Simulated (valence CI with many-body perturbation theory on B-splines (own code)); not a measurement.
**Level structure of Ds37+**

Level of theory: relativistic CI+MBPT: five valence electrons over a frozen Dirac-Fock core [Xe] 4f14, a basis of 7 s, 7 p, 8 d, 6 f, 4 g, 1 h functions for each j, with the one-electron correlation potential Σ1, the two-electron term Σ2, the three-electron term Σ3, Breit, model QED; selected CI, second order for the rest (own B-spline code, finite nucleus).

No measured spectrum was set against this ion. As an estimate, large intervals hold to a few tenths of a per cent, small ones and those within an open d or f shell to about a per cent. The list stops below the first excitations out of the core. Only levels of the ground parity were solved; by the run's estimate the other parity begins above the list, which can be wrong where configurations are misplaced.

Levels 1 to 36 of 36, with energies above the lowest level, (5d3/2^4 5d5/2) J=5/2. "Leading %" is the weight of the configuration and term that name the level; weights of strongly mixed levels are sums over their largest components and can fall short. In the jj column 3d3/2^4 stands for four electrons in 3d with j = 3/2. Lifetimes count E1, E2, E3, M1 and M2 decay at the calculated energies, and are blank where another channel may lead or the interval is too uncertain; long ones can be off by a factor of two.

| No. | Configuration | Term | J | E (cm⁻¹) | Leading % | Lifetime | g | Leading jj |
| --- | --- | --- | --- | --- | --- | --- | --- | --- |
| 1 | 5d5 | 2D | 5/2 | 0 | 27 |  | 1.245 | 5d3/2^4 5d5/2 (98 %) |
| 2 | 5d5 | 6S | 5/2 | 248760 | 31 | 2.15 μs | 1.332 | 5d3/2^3 5d5/2^2 (98 %) |
| 3 | 5d5 | 4G | 7/2 | 277650 | 30 | 4.67 μs | 1.176 | 5d3/2^3 5d5/2^2 (99 %) |
| 4 | 5d5 | 4D | 3/2 | 281660 | 38 | 2.28 μs | 1.129 | 5d3/2^3 5d5/2^2 (99 %) |
| 5 | 5d5 | 2H | 11/2 | 285020 | 46 |  | 1.098 | 5d3/2^3 5d5/2^2 (99 %) |
| 6 | 5d5 | 2G | 9/2 | 296250 | 36 | 1.39 ms | 1.134 | 5d3/2^3 5d5/2^2 (99 %) |
| 7 | 5d5 | 2D | 5/2 | 304960 | 39 | 107 μs | 1.125 | 5d3/2^3 5d5/2^2 (98 %) |
| 8 | 5d5 | 2S | 1/2 | 315030 | 36 | 402 μs | 1.724 | 5d3/2^3 5d5/2^2 (97 %) |
| 9 | 5d5 | 2F | 7/2 | 315150 | 40 | 131 μs | 1.061 | 5d3/2^3 5d5/2^2 (99 %) |
| 10 | 5d5 | 2D | 3/2 | 360270 | 65 | 29.8 μs | 0.809 | 5d3/2^3 5d5/2^2 (97 %) |
| 11 | 5d5 | 6S | 5/2 | 523300 | 39 | 1.12 μs | 1.345 | 5d3/2^2 5d5/2^3 (97 %) |
| 12 | 5d5 | 4D | 7/2 | 546460 | 52 | 1.93 μs | 1.214 | 5d3/2^2 5d5/2^3 (99 %) |
| 13 | 5d5 | 4G | 11/2 | 551250 | 51 | 2.88 μs | 1.099 | 5d3/2^2 5d5/2^3 (99 %) |
| 14 | 5d5 | 4G | 9/2 | 554370 | 65 | 2.87 μs | 1.148 | 5d3/2^2 5d5/2^3 (99 %) |
| 15 | 5d5 | 4D | 1/2 | 562650 | 79 | 1.54 μs | 0.425 | 5d3/2^2 5d5/2^3 (99 %) |
| 16 | 5d5 | 2I | 13/2 | 567240 | 100 | 14.3 μs | 1.073 | 5d3/2^2 5d5/2^3 (100 %) |
| 17 | 5d5 | 4P | 3/2 | 568990 | 54 | 1.19 μs | 1.163 | 5d3/2^2 5d5/2^3 (99 %) |
| 18 | 5d5 | 2F | 5/2 | 570700 | 42 | 2.08 μs | 1.020 | 5d3/2^2 5d5/2^3 (99 %) |
| 19 | 5d5 | 2H | 9/2 | 587220 | 52 | 1.87 μs | 1.109 | 5d3/2^2 5d5/2^3 (100 %) |
| 20 | 5d5 | 2G | 7/2 | 591560 | 61 | 5.84 μs | 0.989 | 5d3/2^2 5d5/2^3 (99 %) |
| 21 | 5d5 | 4F | 5/2 | 594290 | 66 | 1.72 μs | 1.057 | 5d3/2^2 5d5/2^3 (99 %) |
| 22 | 5d5 | 2D | 3/2 | 594640 | 82 | 4.40 μs | 0.871 | 5d3/2^2 5d5/2^3 (97 %) |
| 23 | 5d5 | 4P | 1/2 | 609900 | 50 | 2.46 μs | 1.744 | 5d3/2^2 5d5/2^3 (95 %) |
| 24 | 5d5 | 2G | 7/2 | 613220 | 49 | 3.52 μs | 1.033 | 5d3/2^2 5d5/2^3 (98 %) |
| 25 | 5d5 | 2G | 9/2 | 634000 | 81 | 6.47 μs | 1.106 | 5d3/2^2 5d5/2^3 (99 %) |
| 26 | 5d5 | 2P | 3/2 | 666000 | 74 | 6.06 μs | 1.184 | 5d3/2^2 5d5/2^3 (99 %) |
| 27 | 5d5 | 2D | 5/2 | 678850 | 82 | 3.87 μs | 1.182 | 5d3/2^2 5d5/2^3 (98 %) |
| 28 | 5d5 | 4P | 5/2 | 827480 | 33 | 768 ns | 1.264 | 5d3/2 5d5/2^4 (98 %) |
| 29 | 5d5 | 2F | 7/2 | 851740 | 28 | 1.11 μs | 1.187 | 5d3/2 5d5/2^4 (99 %) |
| 30 | 5d5 | 4D | 3/2 | 856950 | 32 | 898 ns | 1.030 | 5d3/2 5d5/2^4 (99 %) |
| 31 | 5d5 | 2H | 11/2 | 859370 | 53 | 1.44 μs | 1.079 | 5d3/2 5d5/2^4 (99 %) |
| 32 | 5d5 | 2G | 9/2 | 872830 | 48 | 1.55 μs | 1.121 | 5d3/2 5d5/2^4 (99 %) |
| 33 | 5d5 | 2D | 5/2 | 883270 | 55 | 1.43 μs | 1.114 | 5d3/2 5d5/2^4 (98 %) |
| 34 | 5d5 | 2G | 7/2 | 890920 | 48 | 1.54 μs | 1.028 | 5d3/2 5d5/2^4 (99 %) |
| 35 | 5d5 | 2P | 1/2 | 902990 | 39 | 1.52 μs | 1.429 | 5d3/2 5d5/2^4 (97 %) |
| 36 | 5d5 | 2D | 3/2 | 945510 | 73 | 1.26 μs | 0.852 | 5d3/2 5d5/2^4 (98 %) |

The ionisation energy to 5d4 3P_0 of the next ion comes out as 1291.6 eV (NIST: 1290 ± 4 eV (theoretical)). All 36 levels together are meant to be complete up to 1011000 cm⁻¹.

Timing: the calculation behind this took 5 min of wall time on one thread of Arm Neoverse V1. The host was shared with other jobs, which can slow a run.
